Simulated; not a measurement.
Results of a calculation; reference values are marked as such.
All-electron atom: Fr in [Rn] 7s1 (the NIST ground configuration).

Level of theory: scalar-relativistic Kohn-Sham, BLYP, spin-polarised, spherical densities, finite nucleus; open shells are filled with parallel spins first (spin-orbit coupling, left out, can overturn this in heavy ions); Fermi nuclear charge, rms radius 5.6951 fm (a radial shooting solver on a logarithmic mesh with Libxc functionals).

Energy parts (eV):
part                       energy
total                  -659864.12
kinetic                 759050.77
electron-nucleus      -1656896.50
Hartree                 249651.69
exchange-correlation    -11670.08

Orbitals (lengths in bohr, moments of r in powers of bohr; r(max) is where P^2 peaks):
orbital  occ.  eigenvalue (eV)      <r^2>    r(max)
1s up       1        -101317.4  0.0003056  0.008955
1s down     1        -101317.4  0.0003056  0.008955
2s up       1        -18536.98   0.004600   0.05253
2s down     1        -18536.98   0.004600   0.05253
2p up       3        -15677.88   0.004005   0.04426
2p down     3        -15677.88   0.004005   0.04426
3s up       1        -4572.317    0.02949    0.1483
3s down     1        -4572.315    0.02949    0.1483
3p up       3        -3766.115    0.03102    0.1497
3p down     3        -3766.113    0.03102    0.1497
3d up       5        -3003.952    0.02575    0.1221
3d down     5        -3003.950    0.02575    0.1221
4s up       1        -1105.636     0.1384    0.3316
4s down     1        -1105.633     0.1384    0.3316
4p up       3        -841.6357     0.1598    0.3519
4p down     3        -841.6322     0.1598    0.3519
4d up       5        -555.0115     0.1765    0.3561
4d down     5        -555.0076     0.1765    0.3561
4f up       7        -243.8513     0.1864    0.3141
4f down     7        -243.8472     0.1864    0.3141
5s up       1        -221.2571     0.6287    0.7038
5s down     1        -221.2501     0.6287    0.7038
5p up       3        -143.2209     0.8070    0.7824
5p down     3        -143.2119     0.8070    0.7824
5d up       5         -57.3083      1.222    0.9073
5d down     5         -57.2927      1.222    0.9072
6s up       1         -28.1964      3.483     1.577
6s down     1         -28.1695      3.479     1.578
6p up       3         -11.9715      5.870     1.936
6p down     3         -11.9108      5.814     1.935
7s up       1          -2.2438      33.46     4.562

The highest occupied level is 7s up at -2.244 eV. Summed over all electrons, <r^2> = 99.95 bohr^2, which gives a Langevin (diamagnetic) susceptibility term of -79.2 x 10^-6 cm^3/mol. The spin density at the nucleus is 53.39 e/bohr^3 (1s 0.16, 2s 0.04, 3s 0.01, 4s -0.01, 5s -0.02, 6s -0.29, 7s 53.50).

Cost: the run behind this took 0.35 s of wall time on one thread (processor not recorded).
